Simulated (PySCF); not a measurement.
## Spinor energies of Ds¹⁰⁴⁺ (darmstadtium, charge +104)

Start: [He] 2s2 2p2; 2p1/2 filled at m_j = -1/2, +1/2. Calculated with PySCF 2.14 in an even-tempered Gaussian basis (15 s from 120 bohr⁻², ratio 2.4; 14 p from 160 bohr⁻², ratio 2.4; 5 d from 520 bohr⁻², ratio 2.6; 4 f from 780 bohr⁻², ratio 2.6): generalised Hartree-Fock with the X2C-1e Hamiltonian and a Gaussian nucleus; one run each with spin-orbit coupling (SO) switched off, then screened by Boettger's factors.

```csv
spinor shell,electrons,"ε, spin-free (eV)","ε, screened SO (eV)",weight of nominal j (screened SO),"rms radius, screened SO (bohr)"
1s1/2,2,-198408.1,-197962.3,1.000,0.0112
2s1/2,2,-50603.8,-50463.2,1.000,0.0448
2p1/2,2,-42101.0,-49936.5,1.000,0.0365
```

```csv
quantity,spin-free,screened SO
E (hartree),-21886.30835,-22470.16507
M_J,0,0
⟨J²⟩,2.000,0.000
⟨L²⟩,2.000,1.333
⟨S²⟩,2.000,1.333
```

Breit and QED terms are absent; they matter most for the inner s and p1/2 levels.

Densities and radii are taken from the X2C orbitals without a picture-change correction, which distorts them close to the nucleus.

Without spin-orbit coupling the j labels of p, d and f shells carry no meaning; the spin-free column gives the mean over the occupied spinors of each nl shell.

Of two timed runs behind this, the shorter took 5.6 s of wall time and the longer 10 s, on one thread of AMD EPYC 7R43. The hosts were shared with other jobs, which can slow a run. Work shared with other runs, such as the integrals, isn't counted.
